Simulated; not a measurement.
The numbers below are computed, except where a source is named.
All-electron atom: Pu IV in [Rn] 5f5 (the NIST ground configuration).

Code: a radial shooting solver on a logarithmic mesh with Libxc functionals. Model: scalar-relativistic Kohn-Sham, LDA (Slater exchange, Perdew-Wang correlation), spin-polarised, spherical densities, finite nucleus; open shells are filled with parallel spins first (spin-orbit coupling, left out, can overturn this in heavy ions); Fermi nuclear charge, rms radius 5.8948 fm.

Energy parts (eV):
| part | energy |
|---|---|
| total | -803641.60 |
| kinetic | 952061.88 |
| electron-nucleus | -2038809.48 |
| Hartree | 296044.19 |
| exchange-correlation | -12938.19 |

Orbitals (lengths in bohr, moments of r in powers of bohr; r(max) is where P^2 peaks):
orbital  occ.  eigenvalue (eV)       <r^4>   <1/r>    r(max)
1s up       1        -122112.5   1.751e-07   127.3  0.007824
1s down     1        -122112.5   1.751e-07   127.3  0.007824
2s up       1        -23046.44  0.00002372   30.04   0.04676
2s down     1        -23046.41  0.00002372   30.04   0.04676
2p up       3        -19028.79  0.00002201   24.82   0.04017
2p down     3        -19028.76  0.00002201   24.82   0.04017
3s up       1        -5879.245   0.0008354   11.05    0.1325
3s down     1        -5878.733   0.0008353   11.06    0.1325
3p up       3        -4769.274    0.001010   9.594    0.1358
3p down     3        -4768.745    0.001010   9.594    0.1357
3d up       5        -3832.741   0.0007817   8.881    0.1110
3d down     5        -3832.314   0.0007816   8.881    0.1110
4s up       1        -1535.403     0.01671   4.835    0.2946
4s down     1        -1535.021     0.01670   4.835    0.2946
4p up       3        -1172.824     0.02342   4.232    0.3159
4p down     3        -1172.470     0.02341   4.232    0.3159
4d up       5        -817.5714     0.02922   3.823    0.3187
4d down     5        -817.1837     0.02918   3.823    0.3187
4f up       7        -444.8529     0.03247   3.483    0.2752
4f down     7        -444.3082     0.03236   3.484    0.2753
5s up       1        -365.2874      0.2925   2.200    0.6084
5s down     1        -363.5403      0.2903   2.205    0.6078
5p up       3        -251.6267      0.4854   1.892    0.6772
5p down     3        -249.4149      0.4812   1.897    0.6761
5d up       5        -134.6942      0.9785   1.574    0.7632
5d down     5        -132.0425      0.9726   1.580    0.7612
5f up       5         -29.6579       7.731   1.030    0.9818
5f down     0         -27.0023       8.946   1.016    0.9809
6s up       1         -76.6262       6.699  0.9473     1.284
6s down     1         -74.0152       6.929  0.9396     1.288
6p up       3         -48.7927       15.36  0.7589     1.532
6p down     3         -46.7842       16.33  0.7468     1.544
6d up       0         -23.4114       67.44  0.5196     2.100
6d down     0         -22.3687       75.27  0.5039     2.145
6f up       0          -8.9286        1135  0.2570     4.285
6f down     0          -8.7325        1266  0.2510     4.437
7s up       0         -22.9064       161.5  0.4079     2.899
7s down     0         -22.3091       172.5  0.4010     2.943
7p up       0         -16.3314       383.1  0.3298     3.596
7p down     0         -15.9413       412.3  0.3240     3.663

The highest occupied level is 5f up at -29.658 eV. For comparison, the ionisation energy in NIST's Atomic Spectra Database is 35.0 eV (semi-empirical). In exact Kohn-Sham theory the highest level is minus the ionisation energy, but local and semilocal functionals leave it too shallow, through self-interaction and a potential that decays too fast; potentials with the right tail come closer. The spin density at the nucleus is -15.58 e/bohr^3 (1s 0.03, 2s -2.34, 3s -10.59, 4s 7.93, 5s -46.87, 6s 36.26). Summed over all electrons, <r^2> = 51.16 bohr^2, which gives a Langevin (diamagnetic) susceptibility term of -40.5 x 10^-6 cm^3/mol. The electron density at the nucleus is 7.99e+06 e/bohr^3 (large components only). Spin moment in Bohr magnetons: 5. The density falls to 0.001 e/bohr^3 at r = 3.51 bohr.

Cost: the calculation behind this took 0.46 s of wall time on one thread (processor not recorded).
